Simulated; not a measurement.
Start from `BCB(C)Cl` and change one atom or group to get `BB(C)Cl`.

PBE0-D4/def2-TZVP geometries, multiplicity 1. Each molecule was computed in one conformer, which needn't be the lowest.

```
                                          property  `BCB(C)Cl`
               LUMO energy (B3LYP/def2-TZVPP) / eV       -2.06
size of the dipole moment (ωB97M-V/def2-TZVPP) / D        1.51
    size of the dipole moment (PBE/def2-TZVPP) / D        1.46
                 LUMO energy (PBE/def2-TZVPP) / eV       -2.82
  size of the dipole moment (B3LYP/def2-TZVPP) / D        1.50
             HOMO–LUMO gap (B3LYP/def2-TZVPP) / eV        6.10
```

Problem. Give the same properties after the change, and the shifts. (An estimate is asked.)

Solution. The calculation gave: 
```json
{"property": "LUMO energy (B3LYP/def2-TZVPP) / eV", "`BB(C)Cl`": "-2.06", "shift": "0.00"}
{"property": "size of the dipole moment (ωB97M-V/def2-TZVPP) / D", "`BB(C)Cl`": "1.43", "shift": "-0.08"}
{"property": "size of the dipole moment (PBE/def2-TZVPP) / D", "`BB(C)Cl`": "1.33", "shift": "-0.13"}
{"property": "LUMO energy (PBE/def2-TZVPP) / eV", "`BB(C)Cl`": "-2.86", "shift": "-0.04"}
{"property": "size of the dipole moment (B3LYP/def2-TZVPP) / D", "`BB(C)Cl`": "1.41", "shift": "-0.09"}
{"property": "HOMO–LUMO gap (B3LYP/def2-TZVPP) / eV", "`BB(C)Cl`": "5.69", "shift": "-0.41"}
```

Dipoles are sizes alone; their direction can turn.

B3LYP here is the variant with VWN-RPA as its local correlation; programs differ in this.

Positive LUMOs are unbound, so they and the gaps depend on the basis.

Wall times of runs on species here (9 to 12 atoms): PBE0-D4/def2-TZVPP single point (2 runs), 3.1 to 3.3 s each on 2 to 4 threads; B97M-V/def2-TZVPP single point, 10 s on 2 threads; wB97M-V/def2-TZVPP single point (2 runs), 12 to 13 s each on 2 to 4 threads; PBE0-D4/def2-TZVP relaxation (2 runs), 54 to 60 s each on 2 to 4 threads; PBE0-D4/def2-TZVP vibrational analysis, 2.2 min on 2 threads. The processor was Arm Neoverse V1. The hosts were shared with other jobs. The program was a development build.
